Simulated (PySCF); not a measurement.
**Simulated absorption spectrum**

Compound: C6H6FP.
Atom-mapped SMILES: `[CH2:1]=[CH:2][P:3]=[C:4]=[C:5]([F:6])[CH:7]=[CH2:8]` (hydrogens: H9, H10 on C1; H11 on C2; H12 on C7; H13, H14 on C8)

Computed, not measured: PySCF, TDDFT PBE0/def2-SVPD, vertical, gas phase, core orbitals frozen in the response. The structure is a single GFN2-xTB conformer in the gas phase; no vibrational or solvent corrections. Torsions of this conformer, `[CH2:1]=[CH:2][P:3]=[C:4]=[C:5]([F:6])[CH:7]=[CH2:8]`: C1–C2–P3–C4 180°, C4–C5–C7–C8 177°.

Computed states:

```tsv
state	E (eV)	f
S1	3.29	0.0015
S2	4.66	0.0036
S3	4.79	0.110
S4	5.16	0.0088
S5	5.22	1.298
S6	5.75	0.015
S7	6.05	0.053
S8	6.08	0.052
```

Broadening: Gaussians 0.4 eV wide at half height, area fixed by f = 4.319×10⁻⁹ ∫ε dν̃. The cross-section is σ = 3.8235×10⁻²¹ ε cm², given in Mb (10⁻¹⁸ cm²). The width is an assumption, not a result. The curve ends short of the highest state used, and states not computed would add to its high-energy end.

Question: Give the broadened spectrum and its maxima.

Answer: 
| λ (nm) | σ (Mb) |
| --- | --- |
| 226.3 | 103.60 |
| 236.5 | 333.66 |
| 246.8 | 187.72 |
| 257.0 | 51.84 |
| 267.2 | 21.44 |
| 277.4 | 5.41 |
| 287.6 | 0.67 |
| 297.9 | 0.04 |
| 308.1 | 0.00 |
| 318.3 | 0.00 |
| 328.5 | 0.01 |
| 338.7 | 0.04 |
| 349.0 | 0.12 |
| 359.2 | 0.25 |
| 369.4 | 0.37 |
| 379.6 | 0.40 |
| 389.8 | 0.33 |
| 400.1 | 0.22 |
| 410.3 | 0.12 |
| 420.5 | 0.05 |
| 430.7 | 0.02 |
| 440.9 | 0.01 |
| 451.2 | 0.00 |
| 461.4 | 0.00 |

Maxima: 377 nm (3.29 eV), ε about 100, made up of S1 (100%); 238 nm (5.22 eV), ε about 88000, made up of S5 (99%) (ε in L mol⁻¹ cm⁻¹; maxima over ε = 5, shares over 10%).

Question: What would ε be at 5.22 eV, the highest of these maxima, with half the width (0.2 eV)?

Answer: About 176000 L mol⁻¹ cm⁻¹ against 88400, a factor of about 1.99; a lone state at its own centre would give exactly 2.

Question: On this curve, what absorbance would a 10⁻⁵ mol/L sample give at 280 nm over a 1 cm path?

Answer: 280 nm is 4.428 eV, where ε is about 880 L mol⁻¹ cm⁻¹, so A = ε c l ≈ 0.0088 (Beer–Lambert, with the gas-phase spectrum and the assumed width).

Question: Coming from long wavelengths, where does ε first pass 100 L mol⁻¹ cm⁻¹?

Answer: At about 383 nm (3.24 eV), 0.05 eV below S1.

Time: 33 s of wall time; peak memory 0.85 GiB. Hardware: Arm Neoverse V1, one thread, shared host.
